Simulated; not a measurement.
```xyz
11

F     2.0469   -1.2473    0.0862
Si    1.4813    0.0604   -0.6451
C    -0.4012   -0.0446   -0.6279
F    -0.8578    1.0743   -1.3561
Si   -1.2184   -0.0512    1.0829
H     1.9879    0.0805   -2.0372
H     1.9406    1.2532    0.1038
H    -0.7171   -0.9448   -1.1713
H    -0.7957    1.1539    1.8398
H    -2.6950   -0.0576    0.9312
H    -0.7715   -1.2768    1.7938
```

The species carries charge 0 and has multiplicity 1.

(1) List the ωB97M-V/def2-TZVPP orbital energies in eV. (An estimate is asked.)

Results:

(1) The program gave: Occupied: -1808.09, -1807.18, -677.62, -677.61, -283.32, -149.07, -148.29, -103.24, -103.15, -103.15, -102.40, -102.39, -102.39, -36.31, -36.16, -22.53, -18.61, -18.00, -16.76, -16.14, -15.58, -15.44, -15.07, -14.31, -12.75, -12.35, -12.14, -11.59, -10.76. Lowest empty: 1.30, 1.85, 2.68, 2.78, 3.12, 3.28, 3.67, 3.83.

Wall time of a run on this molecule (11 atoms): wB97M-V/def2-TZVPP single point, 14 s. It ran on 4 threads of Arm Neoverse V1. The host was shared, so the time is rough. The program was a development build.
